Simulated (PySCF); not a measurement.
Be(Me) (CH3Be), SMILES [Be+][CH3], charge +1. Atoms are numbered in the order given.

```xyz
5

Be     0.0000     0.0000    -1.2295
C      0.0000     0.0000     0.4258
H      0.9020    -0.5208     0.7877
H     -0.9020    -0.5208     0.7877
H      0.0000     1.0415     0.7877
```
Charge +1, spin multiplicity 1.

The structure is a stationary point at PBE-D3(BJ)/def2-TZVPD. The spin state was assumed, not searched. The isomer is the one that the SMILES or the coordinates give; other isomers of the formula were not compared.

Level of theory: PySCF with M06-2X/def2-TZVPD.

Mulliken values depend strongly on the basis, most of all with diffuse functions as here. ESP charges are fitted to the potential on shells at 1.4 to 2.0 van der Waals radii. Atomic charges (e):

| atom | meta-Löwdin | ESP fit | Mulliken | IAO |
|---|---|---|---|---|
| Be1 | … | 1.41 | 0.59 | 1.44 |
| C2 | … | -1.97 | -0.13 | -1.05 |
| H3 | … | 0.52 | 0.18 | 0.20 |
| H4 | … | 0.52 | 0.18 | 0.20 |
| H5 | … | 0.52 | 0.18 | 0.20 |

Some entries are withheld; supply them. (Estimate from the structure and the level; the computed values follow.)


- Be1, meta-Löwdin: 1.34
- C2, meta-Löwdin: -0.87
- H3, meta-Löwdin: 0.18
- H4, meta-Löwdin: 0.18
- H5, meta-Löwdin: 0.18
